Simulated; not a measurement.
Results of a calculation; reference values are marked as such.
All-electron atom: Cm44+ in [Kr] 4d10 4f6. Code: a radial shooting solver on a logarithmic mesh with Libxc functionals. Model: Dirac Kohn-Sham, BLYP, spin-unpolarised, spherical densities, finite nucleus; open shells fill j = l - 1/2 first; Fermi nuclear charge, rms radius 5.8153 fm.

Spin-orbit splittings of the eigenvalues, e(l+1/2) - e(l-1/2), with zeta = 2 splitting/(2l+1) and mean radii in bohr:

shell,occ.,splitting (eV),zeta (eV),<r> j=l-1/2,<r> j=l+1/2
2p,6,4743,3162,0.04253,0.05331
3p,6,1116,743.8,0.1287,0.1476
3d,10,221.3,88.53,0.1269,0.1324
4p,6,330.7,220.4,0.2838,0.3155
4d,10,63.52,25.41,0.3053,0.3140
4f,6,18.91,5.403,0.2881,0.2920

Run time: the run behind this took 0.15 s of wall time on one thread (processor not recorded).
